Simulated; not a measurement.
Input:

Input:
```yaml
crystal:
  periodic: [false, false, false]
  atoms:
    - {symbol: Bi, position_ang: [-0.00000000, 0.00000000, -0.00000000]}
    - {symbol: F, position_ang: [-1.76855758, -1.28239615, 0.00432289]}
    - {symbol: F, position_ang: [-0.22619998, 2.17255446, -0.03457102]}
    - {symbol: F, position_ang: [1.99475756, -0.89015832, 0.03024813]}
basis:
  gaussian:
    orbitals: def2-TZVPD
hamiltonian:
  xc: {name: PBE-QIDH}
total_charge: -1
magnetization: {spin_polarized: true, initial_magnetization: 1}
correlation: {electrons: outside_noble_gas}
```

Q: What final total energy does it print?

A: -513.78360 Eh (PBE-QIDH/def2-TZVPD). The basis has 176 functions.
